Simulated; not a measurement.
Geometry (Å), basis def2-TZVPPD:
```xyz
4

In     0.00000     0.00000     0.00000
H      0.72485    -0.48871     1.49349
H     -0.38148     1.66585    -0.27234
H     -0.34338    -1.17714    -1.22115
```

Output of a run of the program:

```
Functional definition: HF
integrals: 0.21 GiB planned
778 factors; integrals over basis functions are off by at most 1.4e-3 eV
mean field: 0.25 GiB planned
mean field evaluation 1: about -5193.9350 eV, gradient 1.0e1 eV
mean field evaluation 2: about -5193.9353 eV, gradient 1.0e1 eV
mean field evaluation 4: about -5194.7972 eV, gradient 1.2e0 eV
mean field evaluation 8: about -5194.8298 eV, gradient 5.4e-3 eV
mean field evaluation 16: about -5194.8264 eV, gradient 2.7e-1 eV
mean field evaluation 32: about -5194.8246 eV, gradient 3.3e-1 eV
mean field evaluation 64: about -5193.8594 eV, gradient 5.7e-3 eV
mean field evaluation 96: about -5192.7758 eV, gradient 5.8e-3 eV
mean field evaluation 128: about -5193.8594 eV, gradient 2.8e-4 eV
mean field evaluation 160: about -5192.7758 eV, gradient 3.9e-2 eV
mean field evaluation 192: about -5192.8028 eV, gradient 1.9e-1 eV
mean field -5194.82981871 eV, -190.9064746555 hartree, gradient 7.1e-6 eV, S^2 0.764426; 9 other end points of the search recorded, 0 dependent functions left out
determinant -5194.82981871 eV, -190.9064746555 hartree, with singles and doubles -5198.30384765 eV, -191.0341428641 hartree
determinant -5193.85936821 eV, -190.8708112574 hartree, with singles and doubles -5197.12493045 eV, -190.9908184562 hartree
determinant -5192.80272150 eV, -190.8319802071 hartree, with singles and doubles -5196.20475823 eV, -190.9570027510 hartree
determinant -5192.77584209 eV, -190.8309924068 hartree, with singles and doubles -5196.08023209 eV, -190.9524264997 hartree
determinant -5192.44725878 eV, -190.8189171929 hartree, with singles and doubles -5195.68761938 eV, -190.9379982488 hartree
9 core orbitals not correlated
reference -5194.82981871 eV, -190.9064746555 hartree; 4, 3 occupied and 94, 95 virtual orbitals, 778 factors
second order -2.70813216 eV of doubles, -0.00000000 eV of singles
coupled cluster: 0.50 GiB planned
cycle   1  -3.35150860 eV  change   -2.7e-1 eV  update   2.2e-2
cycle   2  -3.36064265 eV  change   -9.1e-3 eV  update   6.6e-3
cycle   3  -3.36342214 eV  change   -2.8e-3 eV  update   2.5e-3
cycle   4  -3.36424318 eV  change   -8.2e-4 eV  update   7.1e-4
cycle   5  -3.36440996 eV  change   -1.7e-4 eV  update   2.6e-4
cycle   6  -3.36440516 eV  change    4.8e-6 eV  update   7.9e-5
cycle   7  -3.36441720 eV  change   -1.2e-5 eV  update   2.5e-5
cycle   8  -3.36441982 eV  change   -2.6e-6 eV  update   8.0e-6
perturbative correction -0.07916912 eV, -0.0029094115 hartree
Total energy: -5198.27340765 eV, -191.0330242148 hartree
```

Write an input that produces this run.

This is not unique; one that fits is 
Input:
```yaml
crystal:
  periodic: [false, false, false]
  atoms:
    - {symbol: In, position_ang: [-0.00000000, 0.00000000, -0.00000000]}
    - {symbol: H, position_ang: [0.72485163, -0.48871366, 1.49348754]}
    - {symbol: H, position_ang: [-0.38147619, 1.66585159, -0.27234235]}
    - {symbol: H, position_ang: [-0.34337544, -1.17713793, -1.22114519]}
basis:
  gaussian:
    orbitals: def2-TZVPPD.json
total_charge: -1
magnetization: {spin_polarized: true, initial_magnetization: 1}
correlation: {method: ccsd_t, electrons: outside_noble_gas}
```
A basis named .json is the Basis Set Exchange file of that set.

This state (charge -1, doublet) is run at the relaxed geometry of the species with charge 0 and multiplicity 1.
